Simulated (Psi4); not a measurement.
sulfur monoxide (OS), triplet, geometry from GFN2-xTB.

Psi4 was given this input:
```
memory 2 GB

molecule mol {
0 3
O    -0.000000   -0.000000   -0.978011
S     0.000000    0.000000    0.489005
}

set {
  basis pcseg-1
  reference uks
}

energy('cam-b3lyp')
print_variables()
```

Question: Estimate the number of basis functions that Psi4 with CAM-B3LYP/pcseg-1 returns for this input.

Answer: 32

Question: Estimate the <S^2> that CAM-B3LYP/pcseg-1 returns for this input.

Answer: 2.008

Question: Give the total energy at the level CAM-B3LYP/pcseg-1.

Answer: -473.3119 Eh

Question: Estimate the dipole moment that CAM-B3LYP/pcseg-1 returns for this input.

Answer: 1.68 D

Question: Estimate the nuclear repulsion energy that CAM-B3LYP/pcseg-1 returns for this input.

Answer: 46.1717 Eh

These values belong to the state on which the SCF converged, which isn't shown to be the lowest.
